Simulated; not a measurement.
Reactions of CH$_{5}$ClGeOSe (`C[O][GeH]([Cl])[SeH]`).

Program: an electronic-structure code. Geometries: PBE0-D4/def2-TZVP. ΔE: electronic, gas phase. CCSD(T)/CBS adds triple-zeta CCSD(T) − MP2 to the extrapolated MP2 energy (def2 sets, frozen cores). This one scheme is used for every species. DFT in def2-TZVPP. For Ga, Ge, Se outer-core shells are correlated without core-valence functions, which leaves a few kJ/mol of doubt a bond. Scalar relativity is left out up to krypton. Each species was taken in one conformer, which may not be the lowest.

```csv
reaction,PBE0-D4 (kJ/mol),r2SCAN-D4 (kJ/mol),HF/CBS(def2) (kJ/mol)
`C[O][GeH]([Cl])[SeH]` + `C1C[SiH2]1` → `[SeH]C1C[SiH2]1` + `C[O][GeH2][Cl]`,121,123,113
`C[O][GeH]([Cl])[SeH]` + `[F][GeH2][F]` → `[F][GeH]([F])[SeH]` + `C[O][GeH2][Cl]`,16,15,9
`C[O][GeH]([Cl])[SeH]` + `CC(C)=N` → `CC(=N)C[SeH]` + `C[O][GeH2][Cl]`,126,129,121
`C[O][GeH]([Cl])[SeH]` + acetylene → `C#C[SeH]` + `C[O][GeH2][Cl]`,115,117,110
`C[O][GeH]([Cl])[SeH]` + `[Cl][GaH][Cl]` → `[Cl][Ga]([Cl])[SeH]` + `C[O][GeH2][Cl]`,-24,-24,-35
```

**Question.** Give the CCSD(T)/CBS values in the same order. (An estimate is asked.)

**Answer.** Computed: 115, 17, 122, 120, -27 kJ/mol.

Largest T1 diagnostic: 0.013, for `C#C`.

Wall-clock times of runs on species here (4 to 12 atoms): PBE0-D4/def2-TZVPP single point (12 runs), 0.4 to 8.5 s each; PBE0-D4/def2-TZVP vibrational analysis (10 runs), 6 s to 4.8 min each. They ran on 2 to 4 threads of various AMD EPYC, Arm Neoverse and Intel Xeon processors (where recorded). Some hosts were shared, so the times are rough. The program was a development build.
